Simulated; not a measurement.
Reaction (redistribution): `[CH]1=[CH][GeH2]1` + `C[Si](O)(F)Cl` → `[Cl][GeH]1[CH]=[CH]1` + `C[SiH](O)F`

Gas-phase electronic energies from the program, PBE0-D4/def2-TZVP geometries. CBS: MP2 limit from def2 TZ/QZ plus the TZ coupled-cluster correction, frozen cores. Functionals use def2-TZVPP. HSE06 is defined as in plane-wave codes. For Ge outer-core shells are correlated without core-valence functions, which leaves a few kJ/mol of doubt a bond. Scalar relativity is left out up to krypton. One conformer a species, not always the lowest.

`[CH]1=[CH][GeH2]1`:

```xyz
7

C    -0.766   -0.597    0.348
C    -0.770    0.307   -0.614
Ge    0.969    0.183    0.168
H    -1.473   -1.278    0.806
H    -1.483    0.719   -1.319
H     1.440    1.245    1.163
H     2.083   -0.578   -0.553
```

`C[Si](O)(F)Cl`:

Cartesian coordinates in Å:
```
C -1.271 -0.072 0.038
Si 0.539 -0.027 -0.253
O 1.258 0.792 0.949
F 0.855 0.670 -1.648
Cl 1.340 -1.908 -0.399
H -1.494 -0.591 0.972
H -1.777 -0.590 -0.778
H -1.664 0.945 0.103
H 2.214 0.781 1.015
```

`[Cl][GeH]1[CH]=[CH]1`:

Cartesian coordinates in Å:
```
Cl 1.079 1.966 -1.478
Ge 0.789 0.486 0.055
C -0.959 -0.078 0.490
C -0.348 -0.986 -0.271
H 1.991 0.512 0.988
H -1.941 0.037 0.937
H -0.611 -1.937 -0.719
```

`C[SiH](O)F`:

Z-matrix (Å, degrees):
```
C
Si 1 1.851
H 1 1.093 2 110.5
H 1 1.093 2 110.6 3 -119.8
H 1 1.093 2 111.4 3 119.7
O 2 1.634 1 113.2 3 179.7
F 2 1.601 1 107.2 3 -59.2
H 2 1.477 1 113.7 3 59.6
H 6 0.958 2 119.0 1 51.4
```

Question: Is it downhill or uphill in electronic energy at CCSD(T)/CBS, and by how much? (Estimate.)

Answer: Computed: Uphill: ΔE = +10.6 kcal/mol.

Question: What do these levels give: LDA (SPW92), PBE0-D4, HSE06-D4, CAM-B3LYP-D4, BLYP, r2SCAN, BHLYP, CAM-B3LYP, LC-ωPBE, MP2/def2-TZVPP, CCSD/def2-TZVPP, MP2/CBS(def2)? (Best estimate.)

Answer: The calculation gave: LDA (SPW92) 12.4, PBE0-D4 10.7, HSE06-D4 10.6, CAM-B3LYP-D4 10.6, BLYP 8.9, r2SCAN 11.2, BHLYP 9.5, CAM-B3LYP 10.2, LC-ωPBE 10.9, MP2/def2-TZVPP 10.2, CCSD/def2-TZVPP 10.0, MP2/CBS(def2) 10.7 kcal/mol.

Largest T1 diagnostic among the species: 0.013.

Leaving LDA and LC-ωPBE aside and taking each functional with its dispersion term where it has one, the values, not all of them listed here, spread over 2.1 kcal/mol, from B2PLYP to B97M-V. LDA lies +2.4 kcal/mol from PBE without D4. In def2-TZVPP, CCSD(T) changes the Hartree–Fock value by +1.9 kcal/mol (the triples alone add +0.1 kcal/mol) and MP2 changes it by +2.1 kcal/mol. At CCSD(T), def2-SVP lies −1.1 kcal/mol from the extrapolated value and def2-TZVPP −0.5 kcal/mol.

Wall-clock times of runs on species here (7 to 9 atoms): PBE0-D4/def2-TZVPP single point (4 runs), 2.2 to 3.9 s each on 2 to 4 threads; HSE06-D4/def2-TZVPP single point, 3 s on 4 threads; CCSD(T)/def2-SVP single point (4 runs), 2 to 4.9 s each on 2 to 4 threads; B3LYP-D4/def2-TZVPP single point (4 runs), 2.8 to 6 s each on 2 to 4 threads; PBE0-D4/def2-TZVP relaxation (4 runs), 13 to 27 s each on 2 to 4 threads; PBE0-D4/def2-TZVP vibrational analysis (4 runs), 72 s to 2.3 min each on 2 to 4 threads. They ran on Arm Neoverse V1 or Intel Xeon 6975P-C (where recorded). Some hosts were shared with other jobs. The program was a development build.
